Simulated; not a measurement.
Ideal-gas functions of F2H3SbSi (`[F][Sb]([F])[SiH3]`) at 500 K and 1 bar, from a frequency run at PBE0-D4/def2-TZVP.

Molar mass 190.87 g/mol, point group Cs (symmetry number 1), electronic degeneracy 1, moments of inertia 128.067, 240.864, 270.616 u Å². Harmonic wavenumbers (cm⁻¹, unscaled): 80, 113, 136, 203, 295, 455, 459, 610, 622, 837, 926, 931, 2214, 2230, 2251.

Use S(trans) = R[1.5 ln M + 2.5 ln T − 1.1517]; rotational temperatures θ = 24.2544 K / I; S(rot) = R[ln(√π/σ · √(T³/θAθBθC)) + 1.5]; for each mode x = 1.438777 ν̃/T, S = R[x/(eˣ − 1) − ln(1 − e⁻ˣ)] and H = RT x/(eˣ − 1); 1 cm⁻¹ = 0.0119627 kJ/mol; R = 8.31446 J/(mol·K).

**Question.** By hand: the entropy, in J/(mol·K).

**Answer.** Translation 185.1. Rotation: θ = 0.1894, 0.1007, 0.0896 K, giving 121.2. Vibration, mode by mode: 20.54, 17.69, 16.17, 12.90, 9.92, 6.64, 6.58, 4.63, 4.50, 2.76, 2.26, 2.23, 0.11, 0.10, 0.10, in all 107.1. Electronic 0.0. Sum 413.4 J/(mol·K).

**Question.** By hand: H − E and G − E in kJ/mol, counted from the electronic energy.

**Answer.** Zero-point energy ½ × 12362 × 0.0119627 = 73.9; thermal vibration 26.1; translation, rotation and pV give 4 RT = 16.6. H − E = 116.6 kJ/mol, and G − E = 116.6 − 500 × 413.4/1000 = -90.1 kJ/mol.

Vibration gives 26 % of the entropy, 54.4 J/(mol·K) of it from the modes under 150 cm⁻¹: soft modes count most, and the harmonic formula is weakest for them.

Wall-clock times of runs on this molecule (7 atoms): PBE0-D4/def2-TZVP relaxation, 15 s; PBE0-D4/def2-TZVP vibrational analysis, 56 s. They ran on 4 threads of Arm Neoverse V2. The hosts were shared with other jobs. The program was a development build.
